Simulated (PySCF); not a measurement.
A species of formula C5H7B has this rotational fingerprint, computed with PySCF 2.14.0, PBE0-D3(BJ)/def2-SVP geometry optimisation, gas phase:

| Item | Value |
| --- | --- |
| Rotational constants | A = 4296, B = 3169, C = 1844 MHz |
| Dipole components | \|μa\| = 0.18 D, \|μb\| = 0.23 D, \|μc\| = 0.08 D |
| Inertial defect | -3.08 u·Å² |
| κ | 0.08 |

Question: Which candidate fits, each taken in the one conformer that was computed?
A. `[BH2:1][C:2]1=[CH:3][C:4]/1=[CH:5]/[CH3:6]` with H–B1–C2–C3 -103° and 80°
B. `BC(=C)C#CC`
C. `[CH:1]#[C:2][C:3](=[CH2:4])[BH:5][CH3:6]` with C2–C3–B5–C6 0°

Answer: C. It is C#CC(=C)BC, an asymmetric top. The candidates at the same level (rigid rotor, commonest isotopes):

```
      SMILES  A (MHz)  B (MHz)  C (MHz)  μa (D)  μb (D)  μc (D)  Δ (u·Å²)  point group                        rotor
  BC(=C)C#CC     9631     1751     1496    0.84    1.07    0.02     -3.18            –  near-prolate asymmetric top
  C#CC(=C)BC     4296     3169     1844    0.18    0.23    0.08     -3.08            –               asymmetric top
BC1=CC/1=C/C     6217     2710     1939    1.05    0.52    0.12     -7.20            –               asymmetric top
```

`BC1=CC/1=C/C` has A 45 % too high; `BC(=C)C#CC` has A 124 % too high. No structure here is proved a minimum.

Timing: 3 timed runs behind this (PBE0-D3(BJ)/def2-SVP geometry optimisation; inputs of 13 atoms) took 34 to 64 s of wall time each, on one thread of Arm Neoverse V1. The hosts were shared, so the times are rough.
